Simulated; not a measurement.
**Nudged elastic band run: F$_{3}$GeH$_{3}$**

Input:

```yaml
crystal:
  periodic: [false, false, false]
  atoms:
    - { symbol: Ge, position_ang: [0.442115, -0.029922, -0.184379] }
    - { symbol: F, position_ang: [0.456416, 0.070934, 1.507613] }
    - { symbol: F, position_ang: [2.063897, -0.002026, -0.673853] }
    - { symbol: F, position_ang: [-0.247969, 1.41194, -0.744333] }
    - { symbol: H, position_ang: [-0.283468, -1.247488, -0.681054] }
    - { symbol: H, position_ang: [-2.997644, -0.039998, 1.39202] }
    - { symbol: H, position_ang: [-2.441847, -0.047541, 1.890986] }
basis:
  gaussian: { orbitals: def2-SVP }
hamiltonian:
  xc: hf
neb:
  order_check: false
  images: 7
  f_tol: 0.05
  max_iterations: 60
  final_atoms:
    - { symbol: Ge, position_ang: [-0.63505276, 0.18906856, -0.41134996] }
    - { symbol: F, position_ang: [-0.48478341, -0.93159875, 2.38096405] }
    - { symbol: F, position_ang: [0.59271198, 0.71761004, 0.69155156] }
    - { symbol: F, position_ang: [-0.30180197, 1.09768127, -1.82425522] }
    - { symbol: H, position_ang: [-0.38765028, -1.26853755, -0.72451185] }
    - { symbol: H, position_ang: [-1.97370523, 0.63804458, 0.12745018] }
    - { symbol: H, position_ang: [0.18178166, -0.32636914, 2.26715123] }
  initial_path:
    images:
      - { positions_ang: [[0.442115, -0.029922, -0.184379], [0.456416, 0.070934, 1.507613], [2.063897, -0.002026, -0.673853], [-0.247969, 1.41194, -0.744333], [-0.283468, -1.247488, -0.681054], [-2.997644, -0.039998, 1.39202], [-2.441847, -0.047541, 1.890986]] }
      - { positions_ang: [[0.33408335, -0.02309903, -0.13516569], [0.33031778, 0.05411373, 1.64111894], [1.95029907, -0.00401209, -0.63075024], [-0.37598615, 1.40128624, -0.70160009], [-0.38999035, -1.25222331, -0.64093556], [-2.6886129, -0.02725077, 1.18035693], [-2.16861079, -0.03291577, 1.79397572]] }
      - { positions_ang: [[0.22605169, -0.01627605, -0.08595238], [0.20421956, 0.03729347, 1.77462488], [1.83670114, -0.00599818, -0.58764748], [-0.50400329, 1.39063247, -0.65886718], [-0.49651271, -1.25695862, -0.60081712], [-2.37958181, -0.01450354, 0.96869386], [-1.89537459, -0.01829054, 1.69696543]] }
      - { positions_ang: [[0.11802004, -0.00945308, -0.03673908], [0.07812134, 0.0204732, 1.90813082], [1.72310321, -0.00798427, -0.54454471], [-0.63202044, 1.37997871, -0.61613428], [-0.60303506, -1.26169393, -0.56069868], [-2.07055071, -0.00175632, 0.75703078], [-1.62213838, -0.00366531, 1.59995515]] }
      - { positions_ang: [[0.00998839, -0.0026301, 0.01247423], [-0.04797688, 0.00365294, 2.04163675], [1.60950528, -0.00997037, -0.50144195], [-0.76003758, 1.36932494, -0.57340137], [-0.70955741, -1.26642924, -0.52058024], [-1.76151962, 0.01099091, 0.54536771], [-1.34890218, 0.01095992, 1.50294487]] }
      - { positions_ang: [[-0.1512719, 0.04529456, -0.09348182], [-0.15717851, -0.23015998, 2.12646858], [1.35530695, 0.17192474, -0.20319357], [-0.64547868, 1.30141402, -0.88611483], [-0.62908063, -1.26695632, -0.57156315], [-1.81456602, 0.16775433, 0.44088833], [-0.96623122, -0.07337235, 1.69399646]] }
      - { positions_ang: [[-0.31253219, 0.09321923, -0.19943786], [-0.26638014, -0.46397291, 2.2113004], [1.10110863, 0.35381984, 0.0950548], [-0.53091978, 1.2335031, -1.19882829], [-0.54860384, -1.26748339, -0.62254605], [-1.86761242, 0.32451774, 0.33640895], [-0.58356026, -0.15770461, 1.88504805]] }
      - { positions_ang: [[-0.47379247, 0.14114389, -0.30539391], [-0.37558177, -0.69778583, 2.29613223], [0.84691031, 0.53571494, 0.39330318], [-0.41636087, 1.16559219, -1.51154175], [-0.46812706, -1.26801047, -0.67352895], [-1.92065882, 0.48128116, 0.23192956], [-0.2008893, -0.24203688, 2.07609964]] }
      - { positions_ang: [[-0.63505276, 0.18906856, -0.41134996], [-0.48478341, -0.93159875, 2.38096405], [0.59271198, 0.71761004, 0.69155156], [-0.30180197, 1.09768127, -1.82425522], [-0.38765028, -1.26853755, -0.72451185], [-1.97370523, 0.63804458, 0.12745018], [0.18178166, -0.32636914, 2.26715123]] }
```

Launched with:

```bash
$ dft run input.yaml --threads 1 --pin off --max-ram 2048MiB --backend cpu --events-out ev --progress --plain --runs-dir out
```

Output, in part (warnings, iteration lines, the closing report on the highest movable image, with atoms numbered from 0):

```
NEB end point (image 0): max|allowed force component| = 1.822e-3 eV/Å (the criterion of neb.relax_end_points is 1.000e-2)
NEB end point (image 8): max|allowed force component| = 1.596e-2 eV/Å (the criterion of neb.relax_end_points is 1.000e-2)
NEB iter   1: max|band force component| = 1.109e2 eV/Å  barrier→ = 16.9700 eV  barrier← = 16.8758 eV  Δτ_max = 0.2000 Å  (290 SCF iters)
NEB iter   2: max|band force component| = 5.032e1 eV/Å  barrier→ = 10.0005 eV  barrier← = 9.9062 eV  Δτ_max = 0.2000 Å  (240 SCF iters)
NEB iter   3: max|band force component| = 2.102e1 eV/Å  barrier→ = 3.6256 eV  barrier← = 3.5314 eV  Δτ_max = 0.1996 Å  (224 SCF iters)
NEB iter   4: max|band force component| = 1.000e1 eV/Å  barrier→ = 2.9883 eV  barrier← = 2.8941 eV  Δτ_max = 0.1926 Å  (230 SCF iters)
NEB iter   5: max|band force component| = 5.076e0 eV/Å  barrier→ = 2.9919 eV  barrier← = 2.8977 eV  Δτ_max = 0.1958 Å  (228 SCF iters)
NEB iter   6: max|band force component| = 1.933e0 eV/Å  barrier→ = 2.6903 eV  barrier← = 2.5961 eV  Δτ_max = 0.2000 Å  (230 SCF iters)
NEB iter   7: max|band force component| = 6.631e0 eV/Å  barrier→ = 2.1451 eV  barrier← = 2.0509 eV  Δτ_max = 0.0985 Å  (239 SCF iters)
NEB iter   8: max|band force component| = 5.761e0 eV/Å  barrier→ = 1.8412 eV  barrier← = 1.7470 eV  Δτ_max = 0.0507 Å  (225 SCF iters)
NEB iter   9: max|band force component| = 2.863e0 eV/Å  barrier→ = 1.7589 eV  barrier← = 1.6647 eV  Δτ_max = 0.1010 Å  (232 SCF iters)
NEB iter  10: max|band force component| = 5.684e-1 eV/Å  barrier→ = 1.8372 eV  barrier← = 1.7430 eV  Δτ_max = 0.2000 Å  (225 SCF iters)
NEB iter  11: max|band force component| = 8.055e-1 eV/Å  barrier→ = 1.9824 eV  barrier← = 1.8882 eV  Δτ_max = 0.1032 Å  (219 SCF iters)
NEB iter  12: max|band force component| = 7.745e-1 eV/Å  barrier→ = 1.9475 eV  barrier← = 1.8533 eV  Δτ_max = 0.0999 Å  (222 SCF iters)
NEB iter  13: max|band force component| = 6.584e-1 eV/Å  barrier→ = 1.8739 eV  barrier← = 1.7797 eV  Δτ_max = 0.1006 Å  (226 SCF iters)
NEB iter  14: max|band force component| = 1.356e0 eV/Å  barrier→ = 1.8238 eV  barrier← = 1.7296 eV  CI = image 4  Δτ_max = 0.1004 Å  (228 SCF iters)
NEB iter  15: max|band force component| = 1.199e0 eV/Å  barrier→ = 2.2355 eV  barrier← = 2.1413 eV  CI = image 4  Δτ_max = 0.1032 Å  (225 SCF iters)
NEB iter  16: max|band force component| = 1.187e0 eV/Å  barrier→ = 2.5428 eV  barrier← = 2.4486 eV  CI = image 4  Δτ_max = 0.0503 Å  (226 SCF iters)
NEB iter  17: max|band force component| = 1.101e0 eV/Å  barrier→ = 2.5990 eV  barrier← = 2.5048 eV  CI = image 4  Δτ_max = 0.1011 Å  (232 SCF iters)
NEB iter  18: max|band force component| = 6.587e-1 eV/Å  barrier→ = 2.6838 eV  barrier← = 2.5896 eV  CI = image 4  Δτ_max = 0.0474 Å  (228 SCF iters)
NEB iter  19: max|band force component| = 4.072e-1 eV/Å  barrier→ = 2.6620 eV  barrier← = 2.5678 eV  CI = image 4  Δτ_max = 0.0476 Å  (229 SCF iters)
NEB iter  20: max|band force component| = 1.842e-1 eV/Å  barrier→ = 2.6538 eV  barrier← = 2.5596 eV  CI = image 4  Δτ_max = 0.0259 Å  (232 SCF iters)
NEB iter  21: max|band force component| = 6.875e-2 eV/Å  barrier→ = 2.6498 eV  barrier← = 2.5556 eV  CI = image 4  Δτ_max = 0.0367 Å  (231 SCF iters)
NEB iter  22: max|band force component| = 5.557e-2 eV/Å  barrier→ = 2.6459 eV  barrier← = 2.5517 eV  CI = image 4  Δτ_max = 0.0184 Å  (232 SCF iters)
NEB iter  23: max|band force component| = 6.115e-2 eV/Å  barrier→ = 2.6437 eV  barrier← = 2.5495 eV  CI = image 4  Δτ_max = 0.0092 Å  (233 SCF iters)
NEB iter  24: max|band force component| = 6.225e-2 eV/Å  barrier→ = 2.6425 eV  barrier← = 2.5483 eV  CI = image 4  Δτ_max = 0.0184 Å  (236 SCF iters)
NEB iter  25: max|band force component| = 7.155e-2 eV/Å  barrier→ = 2.6403 eV  barrier← = 2.5461 eV  CI = image 4  Δτ_max = 0.0366 Å  (232 SCF iters)
NEB iter  26: max|band force component| = 7.626e-2 eV/Å  barrier→ = 2.6363 eV  barrier← = 2.5421 eV  CI = image 4  Δτ_max = 0.0369 Å  (234 SCF iters)
NEB iter  27: max|band force component| = 9.551e-2 eV/Å  barrier→ = 2.6328 eV  barrier← = 2.5386 eV  CI = image 4  Δτ_max = 0.0365 Å  (233 SCF iters)
NEB iter  28: max|band force component| = 8.296e-2 eV/Å  barrier→ = 2.6281 eV  barrier← = 2.5339 eV  CI = image 4  Δτ_max = 0.0369 Å  (232 SCF iters)
NEB iter  29: max|band force component| = 9.455e-2 eV/Å  barrier→ = 2.6232 eV  barrier← = 2.5290 eV  CI = image 4  Δτ_max = 0.0508 Å  (235 SCF iters)
NEB iter  30: max|band force component| = 1.057e-1 eV/Å  barrier→ = 2.6169 eV  barrier← = 2.5227 eV  CI = image 4  Δτ_max = 0.0675 Å  (232 SCF iters)
NEB iter  31: max|band force component| = 9.685e-2 eV/Å  barrier→ = 2.6099 eV  barrier← = 2.5157 eV  CI = image 4  Δτ_max = 0.0732 Å  (231 SCF iters)
NEB iter  32: max|band force component| = 9.720e-2 eV/Å  barrier→ = 2.6024 eV  barrier← = 2.5082 eV  CI = image 4  Δτ_max = 0.1457 Å  (231 SCF iters)
NEB iter  33: max|band force component| = 7.365e-2 eV/Å  barrier→ = 2.5930 eV  barrier← = 2.4988 eV  CI = image 4  Δτ_max = 0.1451 Å  (226 SCF iters)
NEB iter  34: max|band force component| = 1.152e-1 eV/Å  barrier→ = 2.5854 eV  barrier← = 2.4912 eV  CI = image 4  Δτ_max = 0.0726 Å  (225 SCF iters)
NEB iter  35: max|band force component| = 8.943e-2 eV/Å  barrier→ = 2.5845 eV  barrier← = 2.4903 eV  CI = image 4  Δτ_max = 0.0732 Å  (231 SCF iters)
NEB iter  36: max|band force component| = 6.883e-2 eV/Å  barrier→ = 2.5845 eV  barrier← = 2.4902 eV  CI = image 4  Δτ_max = 0.0732 Å  (231 SCF iters)
NEB iter  37: max|band force component| = 4.994e-2 eV/Å  barrier→ = 2.5841 eV  barrier← = 2.4899 eV  CI = image 4  Δτ_max = 0.0000 Å  (582 SCF iters)
Total energy: -64624.38544918 eV, -2374.9023612756 hartree
Atom 0 at    -0.264563    -0.064857    -0.066282 Å, force     0.000690     0.003845    -0.007631 eV/Å
Atom 1 at    -0.208729    -0.807597     1.755135 Å, force    -0.014616     0.016755    -0.010307 eV/Å
Atom 2 at     1.304099     0.548257     0.117850 Å, force     0.011930    -0.007359     0.000366 eV/Å
Atom 3 at    -0.880095     1.060801    -1.214991 Å, force    -0.008514    -0.003642     0.006483 eV/Å
Atom 4 at    -0.493554    -1.407754    -0.696276 Å, force     0.007918    -0.001704    -0.000518 eV/Å
Atom 5 at    -1.430722     0.697837     1.006981 Å, force    -0.003834     0.005354     0.000601 eV/Å
Atom 6 at    -1.034936     0.089213     1.604582 Å, force     0.006426    -0.013249     0.011004 eV/Å
Dipole moment:    -0.415497    -0.275593     0.049041 e Å
```

The run converged. Neighbouring images differ by up to 1.9 eV, so the band resolves the path poorly. A vibrational analysis at the climbing image gives one clearly imaginary mode, 1583i cm⁻¹: a first-order saddle point. The orbitals stay closed-shell, which can raise the energy where a bond breaks towards radicals; this wasn't checked here.

Final band (atoms are numbered from 1 in the order of the input):

```tsv
image	path coordinate (Å)	energy (kJ/mol)	Ge1–F2 (Å)	H6–H7 (Å)	Ge1–H6 (Å)
0	0.00	0.0	1.70	0.75	3.78
1	1.10	0.6	1.69	0.75	3.74
2	2.21	4.2	1.70	0.74	3.44
3	3.31	62.8	1.71	0.74	2.57
4	4.41	249.3	1.97	0.94	1.76
5	5.19	73.1	2.46	1.59	1.54
6	5.96	30.1	2.77	2.37	1.52
7	6.74	18.2	2.84	2.94	1.51
8	7.52	9.1	3.01	3.19	1.51
```

Time of the run: 7 min on 1 thread of Arm Neoverse V2 (shared host), peak memory 0.17 GiB.
